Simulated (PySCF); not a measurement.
Finite-field polarisability of Si²⁺ (silicon, charge +2)

[Ne] 3s2, closed-shell 1S. All numbers are calculated (PySCF 2.14, no relativity, point nucleus, in aug-cc-pwCVDZ). Frozen: [Ne]. Energy changes in a uniform field (μhartree):

| axis | F (au) | HF | MP2 | CCSD | CCSD(T) |
| --- | --- | --- | --- | --- | --- |
| x | 0.004 | -100.581 | -96.629 | -94.934 | -94.934 |
| x | 0.008 | -402.342 | -386.539 | -379.755 | -379.755 |

(1) Derive α along x at CCSD(T) from the two fields.

(2) And the mean polarisability at each level?

A double-zeta set is small for polarisabilities.

Results:

(1) With ΔE = −αF²/2 − γF⁴/24, α = −(16 ΔE(F) − ΔE(2F))/(6F²) = 11.87 bohr³.

(2) HF 12.57, MP2 12.08, CCSD 11.87, CCSD(T) 11.87 bohr³.
